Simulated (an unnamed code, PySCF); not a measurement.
Gas-phase reaction (SMILES): Cl[SiH](Cl)N[SiH](Cl)Cl + 6 [H][H] (H2) → 4 Cl (HCl) + N (NH3) + 2 [SiH4] (SiH4); energy of full hydrogenation.

Structures are relaxed separately at B3LYP-D3(BJ)/def2-TZVP in the unnamed code, one conformer each, not searched for the lowest. Correlated levels leave the core frozen unless marked. Spin-orbit coupling is left out. Non-relativistic. Basis-set limits of correlation are two-point, X^-3; Hartree-Fock from the larger set. Thermal terms are rigid-rotor harmonic-oscillator values from B3LYP-D3(BJ) frequencies (PySCF) at 298.15 K and 1 atm. 1 Eh = 627.5095 kcal/mol.

| species | E, CCSD(T)/CBS(cc-pV(T+d)Z,cc-pV(Q+d)Z) (unnamed code) (Eh) | E, B3LYP-D3(BJ)/def2-TZVPD (unnamed code + dftd3) (Eh) | H - E (Eh) |
|---|---|---|---|
| Cl[SiH](Cl)N[SiH](Cl)Cl | -2474.04465 | -2476.84922 | 0.05319 |
| [H][H] (H2) | -1.17450 | -1.17983 | 0.01336 |
| Cl (HCl) | -460.37849 | -460.83744 | 0.01000 |
| N (NH3) | -56.50369 | -56.58902 | 0.03799 |
| [SiH4] (SiH4) | -291.45815 | -291.91976 | 0.03520 |

### Question
Work out ΔE and ΔH at 298.15 K at the first level, then ΔH at the second.

### Answer

1. ΔE = [4×(-460.37849) + (-56.50369) + 2×(-291.45815)] - [(-2474.04465) + 6×(-1.17450)] = 0.15770 Eh = 99.0 kcal/mol at CCSD(T)/CBS(cc-pV(T+d)Z,cc-pV(Q+d)Z).
2. The terms H - E add up to 0.01504 Eh, so ΔH = (0.15770 + (0.01504))×627.5095 = 108.4 kcal/mol.
3. At B3LYP-D3(BJ)/def2-TZVPD the same steps give ΔE = 94.1 and ΔH = 103.5 kcal/mol, a shift of -4.9 from the first level.
4. These values are not checked against measurement here, since the tables used lack a sound gas-phase enthalpy of formation for at least one species.
